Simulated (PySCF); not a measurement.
## Finite-field polarisability of Bi (bismuth, neutral)

[Xe] 4f14 5d10 6s2 6p3, high-spin 4S determinant. Computed with PySCF 2.14 in def2-TZVPPD with the def2 core potential (60 electrons), with a scalar-relativistic core potential. Frozen: 5s2 5p6 5d10. Energy changes in a uniform field (μhartree):

```json
{"axis": "x", "F (au)": "0.002", "HF": "-100.015", "MP2": "-99.187", "CCSD": "-99.256", "CCSD(T)": "-99.268"}
{"axis": "x", "F (au)": "0.004", "HF": "-400.228", "MP2": "-396.909", "CCSD": "-397.188", "CCSD(T)": "-397.236"}
```

(1) Derive α along x at CCSD(T) from the two fields.

(2) And the mean polarisability at each level?

Spin-orbit coupling is strong in this species (close to jj coupling), so the high-spin LS determinant is a model state, not a physical level.

Answers

(1) With ΔE = −αF²/2 − γF⁴/24, α = −(16 ΔE(F) − ΔE(2F))/(6F²) = 49.63 bohr³.

(2) HF 50.00, MP2 49.59, CCSD 49.62, CCSD(T) 49.63 bohr³. Reference: 48 ± 4 bohr³ (recommended; Schwerdtfeger and Nagle, table of static dipole polarizabilities (2023 update)).
